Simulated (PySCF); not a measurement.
Identify the compound

Molecular formula: C$_{4}$H$_{5}$F$_{2}$N. Simulated spectra:

1H NMR (400 MHz, computed): δ 11.62 (br s, 1H), 7.97 (m, 1H), 7.17 (m, 1H), 5.65 (m, 2H).

13C{1H} NMR (computed): δ 168.8, 164.4, 126.5, 77.5.

[PySCF: GFN2-xTB structure; PBE0/pcSseg-1 with gauge-including orbitals; isolated molecule; rapidly exchanging positions averaged; non-relativistic Hamiltonian; single conformer]

Referencing at the same level of theory: 1H (σ = 31.72 ppm) and 13C (σ = 186.93 ppm) vs TMS.

What is the structure?

Results:


Rings plus π bonds: 2 (no ring in the answer). 4 carbon signals for 4 carbons: no two carbons are equivalent. Carbon types of the structure: 1 × C, 2 × CH, 1 × CH2, leaving 1 H on heteroatoms. δC 168.8: alkene CH. δC 164.4: C=N carbon. δC 126.5: fully substituted alkene carbon; an sp2 carbon of a C=C bond. δC 77.5: allylic sp3 CH2 bonded to F; deshielded by the electronegative neighbour. δH 11.62: hydrogen on an imine nitrogen; labile proton, position sensitive to the medium. δH 7.17: hydrogen on an alkene CH; a vinylic proton, deshielded by the sp2 carbon and the C=C anisotropy. δH 5.65: hydrogen on an allylic sp3 CH2 bonded to F; its carbon carries F, which withdraws density.

Structure: SMILES [H]/N=C\C(=C\F)CF.

The shifts were computed for this structure.

The OH or NH signal is concentration- and solvent-dependent in practice; the value given is the gas-phase one. Splittings by 19F in the carbon and heteronuclear signals aren't shown, as no couplings were computed. Shifts are as computed. Against solution values, carbons near 30 ppm lie about +3 ppm off and those near 130 ppm about +5 ppm (rms about the fit 2.1 ppm; single classes can miss by 10 ppm). Of 1328 compounds with measured shifts, 309 miss one by over three times the rms of a fit or turn the order of signals round; such compounds aren't used in these exercises. Signals without a measured value on file couldn't be tested in this way; 1H shifts scatter by 0.2 ppm about their fit, and single ones miss by 0.5 ppm. Multiplicities follow the n + 1 count of equivalent neighbours, as no J values were calculated; m marks all less simple cases, F and P coupling included.

The PBE0/pcSseg-1 NMR shielding run behind this (12 atoms in its input) took 18 s on one thread of Intel Xeon Platinum 8488C, with a peak memory of 0.7 GiB. The host was shared, so the time is rough.
